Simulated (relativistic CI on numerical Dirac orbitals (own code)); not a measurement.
## What each ingredient does to the levels of Sg8+

Base calculation: Dirac-Coulomb-Breit CI, separate exchange-only KLI orbitals for each configuration, QED by a radiative potential, unscaled Slater integrals.

Configurations in the expansion (outside the closed core [Xe] 4f14): 5d¹⁰5f¹²6s²6p⁶, 5d¹⁰5f¹⁴6s²6p⁴, 5d¹⁰5f¹³6s²6p⁵, 5d¹⁰5f¹²6s²6p⁵6d, 5d¹⁰5f¹³6s²6p⁴6d, 5d¹⁰5f¹⁴6s6p⁵, 5d¹⁰5f¹¹6s²6p⁶6d, 5d¹⁰5f¹³6s²6p⁴7s, 5d¹⁰5f¹⁴6p⁶, 5d¹⁰5f¹²6s²6p⁵6f, 5d¹⁰5f¹³6s6p⁶, 5d¹⁰5f¹¹6s²6p⁶7s, 5d¹⁰5f¹²6s6p⁶6d, 5d¹⁰5f¹³6s²6p⁴7p, 5d¹⁰5f¹¹6s²6p⁶7p, 5d⁹5f¹³6s²6p⁶. Levels of other configurations are missing.

The lowest level and the first level of each name with at least 55 % of one term (blank where a level has no safe partner in the second run):

```csv
Level,Base (cm⁻¹),Shift (cm⁻¹)
5d¹⁰5f¹³6s²6p⁵ ³F4,0,0
5d¹⁰5f¹³6s²6p⁵ ³G5,5700,+115
5d¹⁰5f¹²6s²6p⁶ ³H6,9905,-615
5d¹⁰5f¹²6s²6p⁶ ³H5,37888,-714
5d¹⁰5f¹³6s²6p⁵ ³D1,44889,+14
5d¹⁰5f¹²6s²6p⁶ ³F3,46072,-669
5d¹⁰5f¹²6s²6p⁶ ³P2,61079,-697
5d¹⁰5f¹²6s²6p⁶ ³P0,63534,-429
5d¹⁰5f¹²6s²6p⁶ ¹I6,66968,-709
5d¹⁰5f¹²6s²6p⁶ ³P1,71047,-709
5d¹⁰5f¹²6s²6p⁶ ³H4,71235,-795
5d¹⁰5f¹²6s²6p⁶ ¹S0,129774,-752
5d¹⁰5f¹⁴6s²6p⁴ ³P1,244812,+885
5d¹⁰5f¹³6s²6p⁵ ³D3,249652,+212
5d¹⁰5f¹⁴6s²6p⁴ ¹D2,253407,+777
5d¹⁰5f¹³6s²6p⁵ ³G3,272759,+105
5d¹⁰5f¹²6s²6p⁵6d ⁵G°6,304241,-178
5d¹⁰5f¹³6s²6p⁴6d ³P°0,309338,+423
```

At this charge configurations can still be misplaced by up to about 7 % of their energy. Levels and lines within the n = 5 or 6 shells can be off by up to 10 % or somewhat more, and those that change n by about 2 %, since core polarisation is missing. Levels that differ in their count of f electrons can be misplaced by several ten thousand cm⁻¹, since the correlation energy of f electrons is missing or only estimated; rates across such gaps can be off by orders of magnitude. The computed lowest level isn't the tabulated ground level, which NIST ASD gives as 5f12 3H6.

One thing was changed in a second run, which moved the levels as shown. Which?
A. configuration mixing switched off
B. one mean potential for all configurations
C. Breit term removed
D. QED terms removed

D. QED terms removed. QED shifts follow the density of s (and p1/2) electrons at the nucleus, so configurations move by their count of such electrons; where none moves, the smaller shifts of p3/2 electrons and of j = l + 1/2 against j = l − 1/2 set the pattern.

LS names give the leading component of a level, which can be under half, so a name can repeat, a term be missing and a line seem to break the LS rules.

Timing: of two timed runs behind this, the shorter needed 4.1 s of wall time and the longer 4.8 s, on one thread (processor not recorded).
